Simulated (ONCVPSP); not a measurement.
**Plane-wave convergence, ONCV potential for berkelium (Bk)**

berkelium (Bk), optimised norm-conserving Vanderbilt (ONCV), made with ONCVPSP 4.0.1 (PBE, scalar-relativistic). Core [Xe] 4f14 5d10, reference 5f9 6s2 6p6 6d1 7s1. Waves: 6s+7s: rc 1.85 bohr, ncon 3, nbas 6, qcut 6.5 1/bohr, 2 projectors; 6p: rc 2.70 bohr, ncon 4, nbas 8, qcut 6 1/bohr, 2 projectors, debl 0.15 Ha; 6d: rc 3.05 bohr, ncon 4, nbas 7, qcut 2.9 1/bohr, 3 projectors, debl 3.3 Ha; 5f: rc 1.05 bohr, ncon 5, nbas 10, qcut 11.5 1/bohr, 1 projector. Local part: polynomial inside 1.05 bohr (lpopt 1, dvloc0 0 Ha). Core correction: polynomial model core, fcfact 0.75.

In the p channel the program set the typed energies aside and used -0.864, 0.250 Ha.

**Question.** For each optimised wave give the share of its norm inside rc, the residual kinetic energy above qcut (Ha) and the cutoffs (Ha) for errors of 10, 1, 0.1 and 0.01 mHa per electron.

**Answer.**

```json
{"wave": "6s", "norm inside rc": "0.889", "residual KE": "7.2e-06", "10 mHa": "12.3", "1 mHa": "15.5", "0.1 mHa": "18.0", "0.01 mHa": "20.7"}
{"wave": "7s", "norm inside rc": "0.039", "residual KE": "1.5e-06", "10 mHa": "9.3", "1 mHa": "13.6", "0.1 mHa": "16.7", "0.01 mHa": "19.2"}
{"wave": "6p", "norm inside rc": "0.943", "residual KE": "8.0e-09", "10 mHa": "4.5", "1 mHa": "5.7", "0.1 mHa": "9.4", "0.01 mHa": "12.7"}
{"wave": "p projector 2", "norm inside rc": "0.176", "residual KE": "3.5e-08", "10 mHa": "4.0", "1 mHa": "5.8", "0.1 mHa": "11.3", "0.01 mHa": "13.8"}
{"wave": "6d", "norm inside rc": "0.388", "residual KE": "2.4e-03", "10 mHa": "3.3", "1 mHa": "5.5", "0.1 mHa": "15.8", "0.01 mHa": "19.2"}
{"wave": "d projector 2", "norm inside rc": "0.149", "residual KE": "4.4e-01", "10 mHa": "6.0", "1 mHa": "12.4", "0.1 mHa": "22.0", "0.01 mHa": "25.5"}
{"wave": "d projector 3", "norm inside rc": "0.159", "residual KE": "1.7e+00", "10 mHa": "10.8", "1 mHa": "16.1", "0.1 mHa": "32.7", "0.01 mHa": "38.5"}
{"wave": "5f", "norm inside rc": "0.451", "residual KE": "3.0e-03", "10 mHa": "58.6", "1 mHa": "102.9", "0.1 mHa": "346.7", "0.01 mHa": "393.4"}
```

The occupied waves need 103 Ha and 347 Ha for 1 and 0.1 mHa. Note: ghosts flagged at negative energy: s at -177.6 eV; GHOST(+) flagged for p at 4.9 eV, d at 252.5 eV. A true bound ghost makes a file unfit for plane-wave use. 1 of 4 tests not solved or not reliable.

Time and hardware: the ONCVPSP run behind this took 8.5 s on one thread (processor not recorded).
